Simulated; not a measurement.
Species: Po I. Configuration: [Xe] 4f14 5d10 6s1 6p5 (not the ground configuration). Method: Dirac Kohn-Sham, LDA (Slater exchange, Perdew-Wang correlation), spin-unpolarised, spherical densities, finite nucleus; open shells fill j = l - 1/2 first; Fermi nuclear charge, rms radius 5.5628 fm; computed with a radial shooting solver on a logarithmic mesh with Libxc functionals.

X-ray form factor f0, the Fourier transform of the density (f0(0) = 84):

sin(theta)/lambda (1/angstrom),f0 (electrons)
0.05,82.639
0.1,79.225
0.15,75.004
0.2,70.777
0.25,66.799
0.3,63.080
0.4,56.302
0.5,50.383
0.6,45.333
0.8,37.397
1,31.320
1.25,25.322
1.5,20.862
2,15.728

Cost: the calculation behind this took 0.17 s of wall time on one thread (processor not recorded).
